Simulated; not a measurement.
The numbers below are computed, except where a source is named.
All-electron atom: Ir I in [Xe] 4f14 5d7 6s2.

Level of theory: Dirac Kohn-Sham, PBEsol, spin-unpolarised, spherical densities, finite nucleus; open shells fill j = l - 1/2 first; Fermi nuclear charge, rms radius 5.4032 fm (a radial shooting solver on a logarithmic mesh with Libxc functionals).

Energy parts (hartree):
| part | energy |
|---|---|
| total | -17849.5336 |
| kinetic | 20327.2782 |
| electron-nucleus | -44793.9669 |
| Hartree | 6960.9025 |
| exchange-correlation | -343.7474 |

Orbitals (lengths in bohr, moments of r in powers of bohr; <r^-3> diverges for s and p1/2; r(90%) holds 90 % of the orbital's charge):
| orbital | occ. | eigenvalue (hartree) | <r> | r(90%) | <r^-3> |
|---|---|---|---|---|---|
| 1s1/2 | 2 | -2791.312 | 0.01745 | 0.0318 | - |
| 2s1/2 | 2 | -487.9649 | 0.07299 | 0.114 | - |
| 2p1/2 | 2 | -467.6097 | 0.06018 | 0.100 | - |
| 2p3/2 | 4 | -407.8345 | 0.06849 | 0.111 | 18740 |
| 3s1/2 | 2 | -114.1061 | 0.1900 | 0.280 | - |
| 3p1/2 | 2 | -104.9496 | 0.1801 | 0.271 | - |
| 3p3/2 | 4 | -91.86314 | 0.1954 | 0.292 | 4310 |
| 3d3/2 | 4 | -76.50784 | 0.1705 | 0.265 | 750.0 |
| 3d5/2 | 6 | -73.67864 | 0.1752 | 0.271 | 628.5 |
| 4s1/2 | 2 | -24.31815 | 0.4234 | 0.608 | - |
| 4p1/2 | 2 | -20.45000 | 0.4267 | 0.621 | - |
| 4p3/2 | 4 | -17.35144 | 0.4606 | 0.669 | 1022 |
| 4d3/2 | 4 | -10.99533 | 0.4720 | 0.706 | 158.0 |
| 4d5/2 | 6 | -10.42009 | 0.4833 | 0.723 | 129.5 |
| 4f5/2 | 6 | -2.33373 | 0.5315 | 0.863 | 25.74 |
| 4f7/2 | 8 | -2.21907 | 0.5392 | 0.876 | 24.48 |
| 5s1/2 | 2 | -3.58232 | 0.9788 | 1.40 | - |
| 5p1/2 | 2 | -2.36579 | 1.065 | 1.55 | - |
| 5p3/2 | 4 | -1.86535 | 1.165 | 1.70 | 161.8 |
| 5d3/2 | 4 | -0.28623 | 1.681 | 2.66 | 12.83 |
| 5d5/2 | 3 | -0.24145 | 1.762 | 2.80 | 9.988 |
| 6s1/2 | 2 | -0.23280 | 2.893 | 4.32 | - |
| 6p1/2 | 0 | -0.05956 | 4.136 | 6.51 | - |
| 6p3/2 | 0 | -0.03754 | 4.824 | 7.65 | 6.530 |

The highest occupied level is 6s1/2 at -6.335 eV. The density falls to 0.001 e/bohr^3 at r = 4.52 bohr. For comparison, the ionisation energy in NIST's Atomic Spectra Database is 8.967 eV (measured). In exact Kohn-Sham theory the highest level is minus the ionisation energy, but local and semilocal functionals leave it too shallow, through self-interaction and a potential that decays too fast; potentials with the right tail come closer. The electron density at the nucleus is 1.818e+06 e/bohr^3.

Beside tabulated values, note that spin-unpolarised runs miss the spin-polarisation part of the exchange energy of open shells.

The calculation behind this needed 0.25 s of wall time on one thread (processor not recorded).
